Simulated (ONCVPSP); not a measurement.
**plutonium (Pu): one change to an ONCV potential, before and after**

| Quantity | Value |
| --- | --- |
| Element | plutonium (Pu) |
| Generator | ONCVPSP 4.0.1 |
| Type | optimised norm-conserving Vanderbilt (ONCV) |
| Functional | LDA (Perdew-Wang 92) |
| Relativity | scalar-relativistic |
| Frozen core | [Xe] 4f14 5d10 |
| Valence charge | 16 |
| Reference configuration | 5f6 6s2 6p6 7s2 |
| Partial waves | 6s+7s: rc 2.35 bohr, ncon 4, nbas 8, qcut 5.2 1/bohr, 2 projectors; 6p: rc 2.55 bohr, ncon 3, nbas 6, qcut 4.6 1/bohr, 2 projectors, debl 2.3 Ha; d scattering state at 0.13 Ha: rc 2.45 bohr, ncon 3, nbas 7, qcut 3.7 1/bohr, 2 projectors, debl 1.2 Ha; 5f: rc 1.60 bohr, ncon 4, nbas 8, qcut 12.3 1/bohr, 2 projectors, debl 1.9 Ha |
| Local potential | polynomial inside 1.15 bohr (lpopt 5, dvloc0 1 Ha) |
| Core correction | Teter function, fcfact 3.5, rcfact 1.65 |

In the d channel the program set the typed energies aside and used 0.050, 1.250 Ha.

Change: p: debl 4.45.

Cutoffs: the cutoffs (Ha) at which the residual kinetic energy of the hardest occupied pseudo-wave falls to 1 and 0.1 mHa per electron; they do not see the model core or the augmentation charge, which bear on the density cutoff. Errors are all-electron minus pseudo energies relative to the spin-unpolarised reference configuration.

Problem. What does the change do?

Solution. The potential gets neither clearly harder nor softer (50 Ha and 57 Ha → 50 Ha and 57 Ha); the bound ghosts move from p, s to s; the lowest positive-energy flag moves from d at 76.6 eV to p at 32.3 eV; the errors of the 3 common tests hardly move.

| quantity | base | changed |
| --- | --- | --- |
| cutoff, loose | 50 Ha | 50 Ha |
| cutoff, tight | 57 Ha | 57 Ha |
| bound ghosts | s, p | s |
| GHOST(+) flags under 300 eV | d at 76.6 eV | p at 32.3 eV, d at 76.6 eV |
| tests with a reliable result | 3 of 4 | 3 of 4 |
| error for 5f6 6s2 6p6 7s1, meV [ΔE 6.57 eV] | -4.7 | -4.7 |
| error for 5f6 6s2 6p6 7s0, meV [ΔE 18.55 eV] | -14 | -14 |
| error for 5f5 6s2 6p6 6d1 7s2, meV [ΔE 1.80 eV] | +43 | +39 |
| s: phases at 2.38 bohr within 0.05 rad from the reference energy up to (Ha; the scan ends near 5) | 4.3 | 4.3 |
| p: phases at 2.59 bohr within 0.05 rad from the reference energy up to (Ha; the scan ends near 5) | -0.3 | 0.5 |
| d: phases at 2.48 bohr within 0.05 rad from the reference energy up to (Ha; the scan ends near 5) | 2.4 | 2.4 |
| f: phases at 1.62 bohr within 0.05 rad from the reference energy up to (Ha; the scan ends near 5) | to the end of the scan | to the end of the scan |
| rms error of d²Exc/dni dnj with the model core, mHa | 1.69 | 1.70 |

 A true bound ghost makes a file unfit for plane-wave use even where its test errors are small: the radial tests pick states by their node count and pass the ghost by.

The phases are scanned on a grid, which can step over a narrow ghost, so a range of agreement may be shorter than given.

Of two timed runs behind this, the shorter needed 9.7 s of wall time and the longer 11 s, on one thread (processor not recorded).
